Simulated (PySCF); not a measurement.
# A survey of 19F NMR shifts

- GIAO PBE0/pcSseg-1 shieldings
- geometry from GFN2-xTB
- run in PySCF 2.14
- one averaged value for each set of equivalent atoms, non-relativistic, a single conformation, isolated molecule

Shieldings were converted by a linear fit to measured shifts: 19F (scatter 6.0 ppm rms, 7.0 ppm with the 5 outliers that the fit left out vs CFCl3, solution or neat liquid, with a term for F on sp3 carbon). A few per cent of atoms miss by over 2 rms, more outside the fitted compound classes.

Problem. Give the 19F shifts of `C#CC[P@@]1(=O)CCC=C1F`.

Solution. 
| compound | environment | δ (ppm) |
| --- | --- | --- |
| C#CC[P@@]1(=O)CCC=C1F | vinylic fluorine | -138.1 |

Problem. Order these by 19F shift, lowest first.
A. C=CC1=C[P@@H](=O)C(F)=C1C
B. C=C[C@@H](Cl)CF
C. C=Cc1c(OC)c[pH]c1F
D. Cc1coc(F)p1
E. FC1=C[C@@H]2C=C[C@H]12

Solution. B (-207.0 ppm, fluorine on an sp3 carbon), A (-133.6 ppm, vinylic fluorine), C (-113.1 ppm, fluorine on an unsaturated ring), E (-83.9 ppm, vinylic fluorine), D (-72.0 ppm, aryl fluorine).

Time and hardware: 6 timed runs behind this (PBE0/pcSseg-1 NMR shielding; inputs of 11 to 18 atoms) took 12 s to 2 min of wall time each (median 52 s), on one thread of various Arm Neoverse and Intel Xeon processors (where recorded). Some hosts were shared with other jobs.
